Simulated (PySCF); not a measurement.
Start geometry of `O=C(O)[c-]12->[Os+3]3456789(<-[cH]%10[cH]->3[cH]->4[cH-]->5[cH]->6%10)<-[cH]([cH]->7[cH]->81)[cH]->92` ([OsCp(C5H4COOH)]+) [radical] from GFN2-xTB (Å):
```
atom  x, y, z in Å
Os1    0.1005    0.4658    0.2733
C2     0.3355    1.6762    2.1589
C3     1.3076    0.6334    2.1726
C4     0.6179   -0.6114    2.1899
C5    -0.7807   -0.3405    2.1882
C6    -0.9564    1.0727    2.1707
H7     0.5397    2.7313    2.2717
H8     2.3734    0.7660    2.2896
H9     1.0734   -1.5828    2.3151
H10   -1.5653   -1.0714    2.3186
H11   -1.8949    1.5941    2.2916
C12   -0.0378   -0.7726   -1.6071
C13   -0.1657   -2.2521   -1.7518
O14    0.7745   -2.9966   -1.7549
O15   -1.4347   -2.6282   -1.8880
C16    1.2087   -0.0678   -1.6128
C17    0.9242    1.3223   -1.6482
C18   -0.4936    1.4860   -1.6554
C19   -1.0902    0.1969   -1.6274
H20   -1.5047   -3.5868   -2.0334
H21    2.1761   -0.5361   -1.7243
H22    1.6492    2.1110   -1.7857
H23   -1.0178    2.4197   -1.7997
H24   -2.1390   -0.0292   -1.7515
```

Task: What comes out of this run: PBE0-D3(BJ)/def2-SVP geometry optimisation, gas phase, def2 core potentials past Kr (PySCF 2.14.0)?

Result: 
```
atom  x, y, z in Å
Os1    0.0876    0.4691    0.2072
C2     0.3482    1.7025    2.0109
C3     1.3192    0.6461    2.0357
C4     0.6151   -0.5926    2.1244
C5    -0.7788   -0.3109    2.1566
C6    -0.9505    1.1008    2.0851
H7     0.5608    2.7704    1.9865
H8     2.4021    0.7642    2.0160
H9     1.0649   -1.5859    2.1332
H10   -1.5772   -1.0519    2.1967
H11   -1.9048    1.6266    2.0925
C12   -0.0513   -0.7861   -1.5731
C13   -0.1464   -2.2691   -1.4716
O14    0.8135   -2.9739   -1.3312
O15   -1.4058   -2.6855   -1.5421
C16    1.1963   -0.0728   -1.6257
C17    0.8927    1.3139   -1.7397
C18   -0.5225    1.4645   -1.7555
C19   -1.1164    0.1760   -1.6503
H20   -1.4086   -3.6556   -1.4915
H21    2.1829   -0.5348   -1.6127
H22    1.6187    2.1252   -1.7897
H23   -1.0586    2.4122   -1.8097
H24   -2.1812   -0.0525   -1.6520
```

The energy falls by 6.3 kcal/mol over 14 energy and gradient evaluations, the largest force component goes from 0.0100 to 3.2e-04 Eh/bohr, and the atoms move by 0.169 Å rms after alignment. The bond that changes most is Os1–C12 (ends: osmium bonded to 10 C; carbon bonded to 3 C and Os), which shortens by 0.073 Å. Bonds longer at the end by more than 0.005 Å: 16 of 33; shorter: 6. Among the angles that change most is Os1–C12–C13, from 129.1° to 121.4°. Rotational constants go from 1091, 503.1, 437.2 to 1038, 557.0, 467.6 MHz. The orientation of the end geometry is arbitrary; only internal coordinates are fixed.

The run used 264 basis functions and 229 SCF cycles in all. The run took 51 min of wall time on one thread, Arm Neoverse N1 (aarch64), shared host with 64 logical CPUs at a one-minute load of 53, and the process peaked at 1.7 GiB of memory.

PBE0-D3(BJ)/def2-SVP frequencies: not computed here. ⟨S²⟩ = 0.755 (exact for a doublet: 0.75).

Caution for open-shell metal species: one SCF solution and one stationary point were followed, and a lower state or a bent or distorted shape isn't ruled out.
